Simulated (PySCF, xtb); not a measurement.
C4H4BN, SMILES C#CB1C=NC1.

The structure is a stationary point at B3LYP-D3(BJ)/def2-SVP. This is a generated structure with no PubChem entry under its InChIKey; it may be hypothetical.

Level of theory: IEF-PCM-ωB97X/def2-SVP (PySCF).

The values are the electrostatic part of the solvation free energy, E(continuum) − E(gas) at the gas-phase geometry, in a cavity of scaled van der Waals radii (PySCF's table); cavitation and dispersion terms are not included. In vacuum the orbital gap is 9.84 eV. The dipole moment in vacuum is 1.71 D.

Computed values in water (ε = 78.36), chlorobenzene (ε = 5.70), methanol (ε = 32.61):
| solvent | ε | ΔG(elec) (kcal/mol) | dipole (D) | gap (eV) |
|---|---|---|---|---|
| water | 78.36 | -4.7 | 2.22 | 9.94 |
| chlorobenzene | 5.70 | -3.5 | 2.09 | 9.92 |
| methanol | 32.61 | -4.6 | 2.21 | 9.94 |

For comparison, GFN2-xTB/ALPB(water) (xtb, at the GFN2-xTB geometry, all terms of that model) gives -3.3 kcal/mol.
